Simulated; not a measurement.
Geometry (Å), basis cc-pwCVTZ:
```xyz
6

B     -0.80130     0.03717    -0.01325
N      0.63023    -0.02924     0.01042
H     -1.44494    -0.80677     0.54992
H     -1.34514     0.93620    -0.59604
H      1.20993     0.53957     0.63517
H      1.17508    -0.65021    -0.59574
```

Output of a run of the program:

```
WARN dft: RAYON_NUM_THREADS=1 ignored (pool sized by the plan → 1); use --threads N
Functional definition: HF
integrals: 0.49 GiB planned
803 factors; integrals over basis functions are off by at most 1.5e-3 eV
mean field: 0.33 GiB planned
mean field evaluation 1: about -2201.9431 eV, gradient 3.8e1 eV
mean field evaluation 2: about -2201.9435 eV, gradient 3.8e1 eV
mean field evaluation 4: about -2208.5238 eV, gradient 4.4e0 eV
mean field evaluation 8: about -2209.2327 eV, gradient 2.2e-1 eV
mean field evaluation 16: about -2208.5254 eV, gradient 4.4e0 eV
mean field evaluation 32: about -2202.4556 eV, gradient 1.5e1 eV
mean field evaluation 64: about -2202.4432 eV, gradient 2.5e-2 eV
mean field evaluation 96: about -2201.4570 eV, gradient 2.4e0 eV
mean field -2209.23379020 eV, -81.1878443174 hartree, gradient 3.3e-6 eV, S^2 0.765917; 1 other end points of the search recorded, 0 dependent functions left out
reference -2209.23379020 eV, -81.1878443174 hartree; 8, 7 occupied and 134, 135 virtual orbitals, 803 factors
second order -9.93898179 eV of doubles, -0.00000000 eV of singles
coupled cluster: 1.33 GiB planned
cycle   1  -10.60435299 eV  change   -6.7e-1 eV  update   6.8e-2
cycle   2  -10.88500034 eV  change   -2.8e-1 eV  update   2.6e-2
cycle   3  -10.93789238 eV  change   -5.3e-2 eV  update   2.1e-2
cycle   4  -10.94032373 eV  change   -2.4e-3 eV  update   1.3e-2
cycle   5  -10.94875753 eV  change   -8.4e-3 eV  update   5.2e-3
cycle   6  -10.94911704 eV  change   -3.6e-4 eV  update   1.4e-3
cycle   7  -10.94898482 eV  change    1.3e-4 eV  update   5.0e-4
cycle   8  -10.94904141 eV  change   -5.7e-5 eV  update   1.8e-4
cycle   9  -10.94900273 eV  change    3.9e-5 eV  update   9.0e-5
cycle  10  -10.94902633 eV  change   -2.4e-5 eV  update   4.6e-5
cycle  11  -10.94902428 eV  change    2.0e-6 eV  update   2.1e-5
cycle  12  -10.94901754 eV  change    6.7e-6 eV  update   8.2e-6
perturbative correction -0.27171427 eV, -0.0099853154 hartree
Total energy: -2220.45452201 eV, -81.6001986059 hartree
```

Q: Write an input that produces this run.

A: This is not unique; one that fits is 
```yaml
crystal:
  periodic: [false, false, false]
  atoms:
    - {symbol: B, position_ang: [-0.80130280, 0.03717200, -0.01324711]}
    - {symbol: N, position_ang: [0.63022564, -0.02923583, 0.01041887]}
    - {symbol: H, position_ang: [-1.44493786, -0.80676648, 0.54991677]}
    - {symbol: H, position_ang: [-1.34513778, 0.93619658, -0.59604221]}
    - {symbol: H, position_ang: [1.20992710, 0.53957348, 0.63517377]}
    - {symbol: H, position_ang: [1.17508306, -0.65021282, -0.59574486]}
basis:
  gaussian:
    orbitals: cc-pwCVTZ.json
total_charge: 1
magnetization: {spin_polarized: true, initial_magnetization: 1}
correlation: {method: ccsd_t, frozen_orbitals: {B: 0, H: 0, N: 0}}
``` A basis named .json is the Basis Set Exchange file of that set.

Keys are those of the program.
